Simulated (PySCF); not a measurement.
# How methods differ on the ionisation energy of U⁴⁹⁺

U⁴⁹⁺ [Kr] 4d7 [4d3/2^4 4d5/2^3, M_J = 9/2] → U⁵⁰⁺ [Kr] 4d6 [4d3/2^4 4d5/2^2, M_J = 4], as a difference of total energies. Calculation: PySCF 2.14, in an even-tempered Gaussian basis (16 s from 7.1 bohr⁻², ratio 2.8; 14 p from 9.3 bohr⁻², ratio 2.8; 9 d from 9.3 bohr⁻², ratio 2.8; 3 f from 38 bohr⁻², ratio 3); the two-component X2C-1e Hamiltonian. Correlated levels: [Ar] 3d10 frozen; the 90 highest virtual spinors dropped. "Screened" scales the spin-orbit matrix elements by Boettger's factors to mimic the two-electron term; Breit and QED terms are absent.

| method | ionisation energy (eV) |
| --- | --- |
| GHF (spin-free) | 2812.7 |
| GMP2 (spin-free) | 2813.0 |
| GHF (screened spin-orbit) | 2794.1 |
| GMP2 (screened spin-orbit) | 2793.9 |

Breit and QED terms and the two-electron picture change are absent.

The spin-free rows relax to the high-spin LS determinant and lack the spin-orbit shift.

The labels give the starting determinants; with spin-orbit coupling the two ends relaxed to ⟨J²⟩ = 24.75, ⟨L²⟩ = 16.52, ⟨S²⟩ = 2.62 and ⟨J²⟩ = 20.00, ⟨L²⟩ = 13.64, ⟨S²⟩ = 2.89.

For comparison: 2794 ± 4 eV (theoretical estimate listed by NIST; NIST Atomic Spectra Database, ionization energies).
